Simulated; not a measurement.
All-electron atom: Mc in [Rn] 5f14 6d10 7s1 7p3 6f1 (a chosen configuration; the ground configuration is not known).

All-electron calculation, Dirac Kohn-Sham, LDA (Slater exchange, Perdew-Wang correlation), spin-unpolarised, spherical densities, finite nucleus; open shells fill j = l - 1/2 first; Fermi nuclear charge, rms radius 6.1 fm (estimated from 0.836 A^(1/3) + 0.57 fm). Program: a radial shooting solver on a logarithmic mesh with Libxc functionals.

Energy parts (hartree):
total: -50954.4485
kinetic: 75077.4472
electron-nucleus: -143261.8305
Hartree: 17947.7961
exchange-correlation: -717.8613

Orbitals (lengths in bohr, moments of r in powers of bohr):
\begin{tabular}{lrrr}
orbital & occ. & eigenvalue (hartree) & <r> \\ \hline
1s1/2 & 2 & -7561.262 & 0.009327 \\
2s1/2 & 2 & -1557.303 & 0.03819 \\
2p1/2 & 2 & -1523.102 & 0.02929 \\
2p3/2 & 4 & -1058.811 & 0.04325 \\
3s1/2 & 2 & -420.1894 & 0.1017 \\
3p1/2 & 2 & -402.2700 & 0.09360 \\
3p3/2 & 4 & -289.4946 & 0.1185 \\
3d3/2 & 4 & -260.1996 & 0.1008 \\
3d5/2 & 6 & -241.6145 & 0.1074 \\
4s1/2 & 2 & -121.9014 & 0.2184 \\
4p1/2 & 2 & -112.8611 & 0.2133 \\
4p3/2 & 4 & -80.43592 & 0.2585 \\
4d3/2 & 4 & -66.10720 & 0.2495 \\
4d5/2 & 6 & -61.03299 & 0.2612 \\
4f5/2 & 6 & -42.25447 & 0.2401 \\
4f7/2 & 8 & -40.74775 & 0.2456 \\
5s1/2 & 2 & -32.78396 & 0.4299 \\
5p1/2 & 2 & -28.63789 & 0.4350 \\
5p3/2 & 4 & -19.12933 & 0.5224 \\
5d3/2 & 4 & -13.02745 & 0.5488 \\
5d5/2 & 6 & -11.70924 & 0.5742 \\
5f5/2 & 6 & -4.44456 & 0.6502 \\
5f7/2 & 8 & -4.15223 & 0.6656 \\
6s1/2 & 2 & -6.65382 & 0.8647 \\
6p1/2 & 2 & -5.08982 & 0.9139 \\
6p3/2 & 4 & -2.96698 & 1.135 \\
6d3/2 & 4 & -1.12968 & 1.411 \\
6d5/2 & 6 & -0.94499 & 1.510 \\
6f5/2 & 1 & -0.01593 & 17.03 \\
6f7/2 & 0 & -0.01592 & 17.03 \\
7s1/2 & 1 & -0.88778 & 2.035 \\
7p1/2 & 2 & -0.52353 & 2.394 \\
7p3/2 & 1 & -0.29586 & 3.192 \\
7d3/2 & 0 & -0.06053 & 6.422 \\
7d5/2 & 0 & -0.05513 & 7.048 \\
7f5/2 & 0 & -0.00057 & 29.65 \\
7f7/2 & 0 & -0.00057 & 29.68 \\
\end{tabular}

The highest occupied level is 6f5/2 at -0.433 eV. The configuration is held as typed, so some empty levels lie below it. The density falls to 0.001 e/bohr^3 at r = 4.42 bohr. The electron density at the nucleus is 4.587e+07 e/bohr^3.

Cost: the run behind this took 0.34 s of wall time on one thread (processor not recorded).
